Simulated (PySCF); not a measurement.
Compound: C3H10BN.
Atom-mapped SMILES: `[BH2:1][NH:2][CH:3]([CH3:4])[CH3:5]` (hydrogens: H6, H7 on B1; H8 on N2; H9 on C3; H10, H11, H12 on C4; H13, H14, H15 on C5)

Method: PBE0-D3(BJ)/def2-SVP geometry optimisation, gas phase (PySCF).

Problem. List the bond lengths, angles and torsions at this level.

Solution. 
```
                   bond  length (bohr)
                  B1–N2          2.621
                  N2–C3          2.745
           C3–C4, C3–C5          2.880
           B1–H6, B1–H7          2.288
                  N2–H8          1.920
                  C3–H9          2.083
C4–H10 and 5 like bonds          2.081
```

Bonds in one row agree within 0.02 bohr and their mean is given. A selection of angles:
```
     angle  degrees
  N2–B1–H6    119.0
  H6–B1–H7    122.0
  B1–N2–C3    127.7
  B1–N2–H8    119.2
  C3–N2–H8    113.1
  N2–C3–C4    110.9
  N2–C3–H9    105.9
  C4–C3–C5    111.8
  C4–C3–H9    108.5
 C3–C4–H10    111.1
H10–C4–H11    107.6
```

Dihedral angles: B1–N2–C3–C4 117° (anticlinal).

B1 (three-coordinate boron) is planar (angles 122.0°, 119.0° and 119.0°, sum 360.0°, 0.00 Å off the plane of its three neighbours). Of the pairs four or more bonds apart, H6···H9 is among the closest relative to their van der Waals radii: 2.42 Å, 101 % of the sum of Bondi's values. N2 (boron-bound nitrogen) is planar (angles 127.7°, 119.2° and 113.1°, sum 360.0°, 0.00 Å off the plane of its three neighbours).

Point group: Cs (tolerance 0.08 Å). Whether it is a minimum is left open (no frequencies). The numbers are those of one conformer.

Cost: the PBE0-D3(BJ)/def2-SVP geometry optimisation behind this (15 atoms in its input) took 48 s of wall time on one thread of Arm Neoverse V2, with a peak memory of 0.51 GiB. The host was shared, so the time is rough.
